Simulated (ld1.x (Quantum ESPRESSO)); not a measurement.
**Plane-wave convergence, TM potential for einsteinium**

Es, norm-conserving Troullier–Martins (Kleinman–Bylander form), made with ld1.x (Quantum ESPRESSO) 7.5 (PBEsol, scalar-relativistic). Core [Xe] 4f14 5d10, reference 5f11 6s2 6p6 6d0 7s2 7p0. Waves: 6s (bound): rc 1.25 bohr; 6p (bound): rc 1.75 bohr; 6d (bound, empty): rc 3.70 bohr; 5f (bound): rc 1.20 bohr. Local part: all-electron potential smoothed inside 3.05 bohr (lloc = -1). Core correction: none.

Occupied shells without a wave of their own: 7s. They enter only through the test configuration that unscreens the potential.

The pseudo-atom Hamiltonian at the reference potential is diagonalised in spherical Bessel functions j_l(qr) that vanish at 20 bohr, with q² up to the cutoff. All-electron valence levels (Ry): 6s -4.2814, 7s -0.2968, 6p -1.8070, 7p -0.0600, 6d -0.0473, 5f -0.3348.

**Question.** How do the lowest levels (Ry) of each channel move with the cutoff, and are there ghosts?

**Answer.**

```tsv
cutoff (Ry)	s #1	s #2	s #3	p #1	p #2	p #3	d #1	f #1	Σ f·Δε (mRy)
8	-3.6455	-0.2817	0.0061	-1.6988	-0.0543	0.0596	-0.0404	0.1003	6717.0
21	-4.1407	-0.2852	0.0057	-1.7680	-0.0572	0.0583	-0.0472	0.1003	5304.5
45	-4.2355	-0.2862	0.0056	-1.8040	-0.0581	0.0580	-0.0472	0.1003	4896.3
90	-4.2791	-0.2865	0.0056	-1.8069	-0.0581	0.0580	-0.0472	-0.0224	3441.4
160	-4.2814	-0.2866	0.0056	-1.8070	-0.0581	0.0580	-0.0472	-0.3334	14.9
300	-4.2815	-0.2866	0.0056	-1.8070	-0.0581	0.0580	-0.0472	-0.3347	0.2
400	-4.2815	-0.2866	0.0056	-1.8070	-0.0581	0.0580	-0.0472	-0.3347	0.0
```

Result: no extra level below or beside the all-electron valence levels (s, p, d, f tested); 10 mRy is reached at 180 Ry and 1 mRy at 230 Ry.

Its largest configuration-test error is +373 meV.

Time and hardware: the run behind this took 4.4 s (wall time) on one thread (processor not recorded).
